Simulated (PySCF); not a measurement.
**Radial density of Po (polonium, neutral)**

M06-L, [Xe] 4f14 5d10 6s2 6p4, high-spin 3P determinant. Calculation: PySCF 2.14, in aug-cc-pwCVTZ-PP with ECP60MDF; scalar relativity through the core potential. This is the valence pseudo-density: the core potential removes the inner electrons and smooths the orbitals near the nucleus.

```tsv
r (bohr)	4πr²ρ (e/bohr)	4πr²(ρα − ρβ)
0.00563	2.616e-05	0.0000
0.00948	6.684e-05	0.0000
0.0159	0.0001464	0.0000
0.0268	0.0002463	0.0000
0.0451	0.0003378	0.0000
0.0758	0.0004244	0.0000
0.128	0.001726	0.0000
0.215	0.02226	0.0003
0.361	0.6643	0.0089
0.607	12.52	0.1478
1.02	20.42	-0.0288
1.72	5.987	0.6352
2.89	2.014	0.7632
4.86	0.2603	0.0991
8.17	0.002031	0.0004
```

Energies and moments cover only the electrons outside the core potential. Spin-orbit coupling is strong in this species (close to jj coupling), so the high-spin LS determinant is a model state, not a physical level.

(1) Where is the radial spin density 4πr²(ρα − ρβ) most negative, and why is it negative at all?

Answers

(1) Around r = 1.02 bohr, down to -0.0288 e/bohr: exchange with the open shell polarises the paired shells in an unrestricted calculation.
